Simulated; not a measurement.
The numbers below are computed, except where a source is named.
Lr77+, configuration [Ar] 3d8 (the NIST ground configuration). Level of theory: Dirac Kohn-Sham, LB94 model potential, spin-unpolarised, spherical densities, finite nucleus; open shells fill j = l - 1/2 first; Fermi nuclear charge, rms radius 5.95 fm (estimated from 0.836 A^(1/3) + 0.57 fm) (a radial shooting solver on a logarithmic mesh with Libxc functionals).

Unscreened Slater integrals over Kohn-Sham orbitals (eV). Large and small components are both included.

F0(3d5/2,3d5/2): 210.30
F2(3d5/2,3d5/2): 108.65
F4(3d5/2,3d5/2): 70.264
F0(3d5/2,3d3/2): 215.22
F2(3d5/2,3d3/2): 110.01
G2(3d5/2,3d3/2): 105.58
G4(3d5/2,3d3/2): 68.213
F0(3d5/2,3p3/2): 195.35
F2(3d5/2,3p3/2): 92.860
G1(3d5/2,3p3/2): 96.557
G3(3d5/2,3p3/2): 65.114
F0(3d5/2,3p1/2): 212.75
G3(3d5/2,3p1/2): 76.940
F0(3d3/2,3d3/2): 220.66
F2(3d3/2,3d3/2): 111.99
F0(3d3/2,3p3/2): 199.27
F2(3d3/2,3p3/2): 92.172
G1(3d3/2,3p3/2): 92.670
G3(3d3/2,3p3/2): 62.436
F0(3d3/2,3p1/2): 218.03
G1(3d3/2,3p1/2): 122.19
F0(3p3/2,3p3/2): 187.01
F2(3p3/2,3p3/2): 92.020
F0(3p3/2,3p1/2): 200.99
G2(3p3/2,3p1/2): 88.207
F0(3p1/2,3p1/2): 220.54

Run time: the run behind this needed 0.1 s (wall time) on one thread (processor not recorded).
